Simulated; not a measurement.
Values are calculated unless marked as measured or tabulated.
All-electron atom: Np4+ in [Rn] 5f3. Code: a radial shooting solver on a logarithmic mesh with Libxc functionals. Model: Dirac Kohn-Sham, PBE, spin-unpolarised, spherical densities, finite nucleus; open shells fill j = l - 1/2 first; Fermi nuclear charge, rms radius 5.7436 fm.

Unscreened Slater integrals over Kohn-Sham orbitals (eV). Large and small components are both included. Empty in this configuration: 5f7/2.

integral,value
"F0(5f5/2,5f5/2)",19.504
"F2(5f5/2,5f5/2)",9.7635
"F4(5f5/2,5f5/2)",6.3762
"F0(5f5/2,6p3/2)",15.694
"F2(5f5/2,6p3/2)",7.0539
"G2(5f5/2,6p3/2)",4.5882
"G4(5f5/2,6p3/2)",3.4297
"F0(5f5/2,6p1/2)",17.049
"G2(5f5/2,6p1/2)",6.0555
"F0(5f5/2,6s1/2)",18.104
"G3(5f5/2,6s1/2)",5.8835
"F0(5f5/2,5f7/2)",19.305
"F2(5f5/2,5f7/2)",9.6595
"F4(5f5/2,5f7/2)",6.3056
"G2(5f5/2,5f7/2)",9.6489
"G4(5f5/2,5f7/2)",6.2999
"G6(5f5/2,5f7/2)",4.6216
"F0(6p3/2,6p3/2)",13.965
"F2(6p3/2,6p3/2)",7.6989
"F0(6p3/2,6p1/2)",14.733
"G2(6p3/2,6p1/2)",7.6596
"F0(6p3/2,6s1/2)",15.272
"G1(6p3/2,6s1/2)",9.1619
"F0(6p3/2,5f7/2)",15.604
"F2(6p3/2,5f7/2)",7.1002
"G2(6p3/2,5f7/2)",4.7346
"G4(6p3/2,5f7/2)",3.5212
"F0(6p1/2,6p1/2)",15.720
"F0(6p1/2,6s1/2)",16.432
"G1(6p1/2,6s1/2)",11.341
"F0(6p1/2,5f7/2)",16.931
"G4(6p1/2,5f7/2)",4.4824
"F0(6s1/2,6s1/2)",17.285
"F0(6s1/2,5f7/2)",17.961
"G3(6s1/2,5f7/2)",5.9542
"F0(5f7/2,5f7/2)",19.113
"F2(5f7/2,5f7/2)",9.5638
"F4(5f7/2,5f7/2)",6.2419
"F6(5f7/2,5f7/2)",4.5782

Timing: the calculation behind this needed 0.27 s of wall time on one thread (processor not recorded).
